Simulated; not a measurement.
`BC(=O)OC` + `C=S` → `BC(=O)C=S` + CH₃OH at 600 K and 1 bar (formal exchange of groups at a C–O bond).

Calculated with an electronic-structure code (gas phase, PBE0-D4/def2-TZVP geometries, no zero-point term in ΔE). CBS: MP2 limit from def2 TZ/QZ plus the TZ coupled-cluster correction, frozen cores. This one scheme is used for every species. One conformer a species, not always the lowest. Close contacts that the SMILES don't draw, and that count in the energies: O···B 1.72 Å in `BC(=O)C=S`.

| species | CCSD(T)/CBS energy (Eh) | H − E (kJ/mol) | S (J/(mol·K)) |
| --- | --- | --- | --- |
| `BC(=O)OC` | -254.22022 | 244.9 | 402.6 |
| `C=S` | -436.98974 | 88.9 | 261.7 |
| `BC(=O)C=S` | -575.56551 | 171.7 | 394.3 |
| CH₃OH | -115.61712 | 163.6 | 277.3 |

H − E and S are ideal-gas, rigid-rotor, harmonic terms from PBE0-D4/def2-TZVP, for one conformer and one mirror image of each species. 1 Eh = 2625.50 kJ/mol, R = 8.31446 J/(mol·K).

Q: By hand: ΔE, ΔH, ΔS and ΔG.

A: ΔE = (-575.56551) + (-115.61712) − (-254.22022) − (-436.98974) = 0.02733 Eh = 71.8 kJ/mol. Δ(H − E) = 171.7 + 163.6 − 244.9 − 88.9 = 1.5, so ΔH = 73.3 kJ/mol. ΔS = 394.3 + 277.3 − 402.6 − 261.7 = 7.3 J/(mol·K). ΔG = 73.3 − 600 × (7.3)/1000 = 68.9 kJ/mol.

Q: By hand: the equilibrium constant, and the temperature at which ΔG would vanish if ΔH and ΔS stayed fixed.

A: log₁₀ K = −ΔG/(RT ln 10) = -6.0. ΔG = 0 at ΔH/ΔS = 10041 K, far beyond where these terms or the molecules hold.

The number of gas molecules stays the same, so ΔS is small and ΔH decides. A doubt of 5 kJ/mol in ΔE shifts log₁₀ K by 0.4 here. Other conformers and mirror images would add mixing entropy, several J/(mol·K) or more a flexible species. These are equilibria of isolated gas molecules and say nothing of rates. Largest T1 diagnostic: 0.019 (customary marks: 0.02 for closed shells, 0.045 for open ones).

Wall-clock times of runs on species here (4 to 10 atoms): PBE0-D4/def2-TZVP relaxation (4 runs), 3.9 to 44 s each; PBE0-D4/def2-TZVP vibrational analysis (4 runs), 12 s to 2.3 min each. They ran on 2 threads of various AMD EPYC, Arm Neoverse and Intel Xeon processors (where recorded). Some hosts were shared, so the times are rough. The program was a development build.
